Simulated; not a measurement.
All-electron atom: La31+ in [Ne] 3s1 3p6 3d8 4s1 (not the ground configuration). All-electron calculation, scalar-relativistic Kohn-Sham, HCTH/407, spin-polarised, spherical densities, finite nucleus; open shells are filled with parallel spins first (spin-orbit coupling, left out, can overturn this in heavy ions); Fermi nuclear charge, rms radius 4.855 fm. Program: a radial shooting solver on a logarithmic mesh with Libxc functionals.

Local quantities along the radius. ELF = 1/(1 + alpha^2) is the electron localisation function; alpha = (tau - tau_W)/tau_unif compares the Pauli kinetic energy density with that of the uniform gas (summed over spins). tau is taken from the large components.

```
   r/bohr * ELF (the largest magnitude, 0.999, reaches the edge; | marks zero)
 0.001124 |                                                      *
 0.001429 |                                                      *
 0.001816 |                                                      *
 0.002309 |                                                      *
 0.002935 |                                                      *
 0.003731 |                                                      *
 0.004743 |                                                      *
 0.006029 |                                                      *
 0.007665 |                                                      *
 0.009744 |                                                      *
  0.01239 |                                                     *
  0.01575 |                                                   *
  0.02002 |                                             *
  0.02545 |                                *
  0.03235 |                   *
  0.04146 |                  *
   0.0527 |                            *
    0.067 |                                      *
  0.08517 |                                        *
   0.1083 |                              *
   0.1376 |                 *
    0.175 |                      *
   0.2224 |                                    *
   0.2828 |                                        *
   0.3595 |                              *
    0.457 |           *
   0.5809 |              *
   0.7385 |                                        *
   0.9388 |                                                   *
    1.193 |                                                    *
    1.517 |                                                  *
```

On this mesh the ELF has minima near r = 0.036, 0.16, 0.52 bohr, which separate the shells, and maxima near 0.076 (0.75), 0.28 (0.74), 1.2 (0.96).

Self-consistent cycle (total energy in hartree, residual of the potential): 1: -7825.226749, 7e+01; 2: -7855.142842, 4e+01; 3: -7877.673777, 9e-01; 4: -7877.759845, 5e-01; 5: -7877.746298, 1e-02; 6: -7877.746405, 2e-03; 7: -7877.746394, 3e-04; 8: -7877.746396, 8e-06; 9: -7877.746396, 6e-06; 10: -7877.746396, 5e-06; 11: -7877.746396, 6e-06; 12: -7877.746396, 2e-06; 13: -7877.746396, 4e-07; 14: -7877.746396, 3e-07; 15: -7877.746396, 2e-07; 16: -7877.746396, 1e-07; 17: -7877.746396, 6e-08; 18: -7877.746396, 5e-08; 19: -7877.746396, 4e-08; 20: -7877.746396, 3e-08; 21: -7877.746396, 3e-08; 22: -7877.746396, 8e-09.

Run time: the run behind this took 0.21 s of wall time on one thread (processor not recorded).
